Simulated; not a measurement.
Results of a calculation; reference values are marked as such.
Question: Coherent X-ray form factor from a spherical all-electron density. Code: a radial shooting solver on a logarithmic mesh with Libxc functionals. Model: Dirac Kohn-Sham, PBE, spin-unpolarised, spherical densities, finite nucleus; Fermi nuclear charge, rms radius of each element as measured or else 0.836 A^(1/3) + 0.57 fm.

| sin(theta)/lambda (1/angstrom) | f0 (electrons) |
|---|---|
| 0.05 | 63.900 |
| 0.1 | 63.601 |
| 0.15 | 63.109 |
| 0.2 | 62.431 |
| 0.25 | 61.577 |
| 0.3 | 60.561 |
| 0.4 | 58.106 |
| 0.5 | 55.201 |
| 0.6 | 51.993 |
| 0.8 | 45.221 |
| 1 | 38.701 |
| 1.25 | 31.677 |
| 1.5 | 26.169 |
| 2 | 19.057 |

The species is in the configuration that NIST lists as its ground one. Which atom or ion scatters so?

Answer: The berkelium ion Bk33+, [Kr] 4d10 4f14 5s2 5p2. Extrapolating in s^2 from the first two rows gives f0(0) = 64.0, near the electron count 64; among species with that count, the fall with angle is slower the higher Z, and the table is that of Z = 97; from so few rows the species is fixed only to a neighbour or two.

Cost: the run behind this took 0.13 s of wall time on one thread (processor not recorded).
